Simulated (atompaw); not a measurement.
# Pa: PAW (atompaw) pseudisation with PBEsol, scalar-relativistic reference atom.

Pa (Z = 91), PAW, made with atompaw 4.2.0.5 (PBEsol, scalar-relativistic). Core [Xe] 4f14 5d10, reference 5f2 6s2 6p6 6d1 7s2 7p0. Waves: 6s (bound): rc 2.80 bohr; 7s (bound): rc 2.10 bohr; 6p (bound): rc 2.70 bohr; 7p (bound, empty): rc 3.00 bohr; 6d (bound): rc 3.00 bohr; 6d channel at 0.25 Ry: rc 3.00 bohr; 5f (bound): rc 3.00 bohr; 5f channel at 5.15 Ry: rc 3.00 bohr. Local part: bessel scheme, radius 2.90 bohr. Core correction: smooth core density matched at 1.70 bohr. Augmentation charge: besselshape compensation charge, radius 2.70 bohr; PAW radius 3.00 bohr; waves and projectors: custom polynom2 7 10 vanderbiltortho.

All-electron outer shells of the reference configuration (PBEsol, scalar-relativistic, ld1.x):

```csv
shell,level (eV),outermost node (bohr),outermost maximum (bohr)
5p,-196.84,0.41,0.71
5d,-93.07,0.43,0.82
6s,-45.73,0.80,1.39
6p,-22.42,0.91,1.65
7s,-4.19,1.79,3.54
6d,-2.39,1.10,2.46
5f,-2.37,0.45,1.11
7p,-1.14,2.27,4.96
```

Q: Estimate the cutoffs (Ry, on a coarse ladder) from which the occupation-weighted sum of valence levels, in a spherical-Bessel basis at the reference potential, stays within 10 and 1 mRy of its value at 400 Ry.

A: 30 Ry and 60 Ry.

Q: Does the potential have ghost states?

A: No extra level below or beside the all-electron valence levels (s, p, d, f tested). The logarithmic derivative shows an extra or strongly shifted pseudo pole above the reference energy (p near 1.54 Ry).

Q: Is the overlap operator S = 1 + Σ q|β⟩⟨β| positive definite (Bessel basis up to 400 Ry)?

A: Yes: its lowest eigenvalue is 0.44 (s channel).

Q: Which valence shell sets the plane-wave cutoff?

A: 6p: its level needs 35 Ry to come within 1 mRy, against 25 Ry for 5f.

Time and hardware: the atompaw run behind this took 7.4 s of wall time on one thread (processor not recorded).
